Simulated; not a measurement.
```yaml
crystal:
  periodic: [false, false, false]
  atoms:
    - {symbol: C, position_ang: [-2.338803, 0.394345, 0.717025]}
    - {symbol: O, position_ang: [-1.016104, 0.199940, 0.280474]}
    - {symbol: Sc, position_ang: [0.682195, -0.104621, -0.312031]}
    - {symbol: N, position_ang: [2.107175, 1.201737, 0.172515]}
    - {symbol: N, position_ang: [1.253389, -1.657804, -1.177440]}
    - {symbol: H, position_ang: [-3.049765, 0.624184, -0.278782]}
    - {symbol: H, position_ang: [-2.528454, 1.044796, 1.403057]}
    - {symbol: H, position_ang: [-2.801595, -0.466395, 1.087481]}
    - {symbol: H, position_ang: [3.171404, 1.147597, -0.018857]}
    - {symbol: H, position_ang: [2.008814, 2.226567, 0.504406]}
    - {symbol: H, position_ang: [2.314038, -2.187204, -1.443975]}
    - {symbol: H, position_ang: [0.563699, -2.492759, -1.415363]}
basis:
  gaussian: {orbitals: pcseg-2}
hamiltonian: {xc: {name: CCSD(T)}, dispersion: d3bj}
accuracy: high
output: {forces: true}
```

```sh
$ dft run in.yaml --threads 4 --pin off --events-out ev --progress --plain --max-ram 11315MiB
```

Question: How does the program answer? (Best estimate.)

Answer: the program gave: The program refused the input.
```
Error: YAML parse error: error: line 18 column 19: hamiltonian.xc: no functional is named "CCSD(T)"; the names, which are not case-sensitive, are SVWN5, SPW92, PBE, PBE0, PBEsol, revPBE, revPBE0, RPBE, rPW86-PBE, HSE06, wPBEh, LC-wPBE, HISS, HF, BLYP, B3LYP, B3LYP5, BHLYP, CAM-B3LYP, r2SCAN, r2SCANh, r2SCAN0, r2SCAN50, B97, wB97, wB97X, wB97X-V, B97M-V, wB97M-V, B2PLYP, B2GP-PLYP, PBE0-DH, PBE-QIDH
16 | basis:
17 |   gaussian: {orbitals: pcseg-2}
18 | hamiltonian: {xc: {name: CCSD(T)}, dispersion: d3bj}
19 | accuracy: high
20 | output: {forces: true}
```

HSE06 is defined as in plane-wave codes.
